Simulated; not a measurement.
All-electron atom: Db III in [Rn] 5f14 6d2 7s1. Calculated with a radial shooting solver on a logarithmic mesh with Libxc functionals: Dirac Kohn-Sham, PBE, spin-unpolarised, spherical densities, finite nucleus; open shells fill j = l - 1/2 first; Fermi nuclear charge, rms radius 5.96 fm.

Normalised radial functions P(r) = r R(r) (large component), r in bohr:

```
   r/bohr * 6s1/2 (the largest magnitude, 1.12, reaches the edge; | marks zero)
 0.000561                             | *
0.0007664                             | *
 0.001055                             |  *
 0.001453                             |  *
 0.001986                             |   *
 0.002735                             |   *
 0.003766                             |   *
 0.005145                             |   *
 0.007085                             |  *
 0.009757                             |*
  0.01333                            *|
  0.01836                         *   |
  0.02528                       *     |
  0.03454                        *    |
  0.04756                            *|
  0.06549                             |    *
  0.08948                             |       *
   0.1232                             | *
   0.1697                    *        |
   0.2318                    *        |
   0.3192                             |     *
   0.4361                             |               *
   0.6006                             *
   0.8271      *                      |
     1.13  *                          |
    1.556             *               |
    2.143                        *    |
    2.928                            *|
    4.032                             *
    5.552                             *
    7.585                             *
    10.45                             *
```

6s1/2: eigenvalue -100.12 eV, 5 radial nodes at r = 0.0118, 0.0507, 0.131, 0.286, 0.603 bohr, <r> = 1.11 bohr, 90 % of the charge inside 1.58 bohr.

The run behind this needed 0.21 s of wall time on one thread (processor not recorded).
